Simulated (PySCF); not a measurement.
Es⁶⁶⁺: ionisation energy

Es⁶⁶⁺ [Ar] 3d10 4s2 4p3 [4p1/2^2 4p3/2^1, M_J = 3/2] → Es⁶⁷⁺ [Ar] 3d10 4s2 4p2 [4p1/2^2, M_J = 0], as a difference of total energies. Calculation: PySCF 2.14, in an uncontracted even-tempered set (15 s from 13 bohr⁻², ratio 2.8; 14 p from 17 bohr⁻², ratio 2.8; 8 d from 29 bohr⁻², ratio 2.8; 4 f from 69 bohr⁻², ratio 3); the two-component X2C-1e Hamiltonian. Correlated levels: [Ne] frozen; the 66 highest virtual spinors dropped. "Screened" scales the spin-orbit matrix elements by Boettger's factors to mimic the two-electron term; Breit and QED terms are absent.

```
                    method  ionisation energy (eV)
           GHF (spin-free)                  4832.1
          GMP2 (spin-free)                  4833.1
 GHF (screened spin-orbit)                  4698.4
GMP2 (screened spin-orbit)                  4699.4
```

Breit and QED terms and the two-electron picture change are absent.

The spin-free rows relax to the high-spin LS determinant and lack the spin-orbit shift.

The labels give the starting determinants; with spin-orbit coupling the two ends relaxed to ⟨J²⟩ = 3.75, ⟨L²⟩ = 2.80, ⟨S²⟩ = 1.63 and ⟨J²⟩ = 0.00, ⟨L²⟩ = 1.48, ⟨S²⟩ = 1.48.

For comparison: 4700 ± 40 eV (theoretical estimate listed by NIST; NIST Atomic Spectra Database, ionization energies).
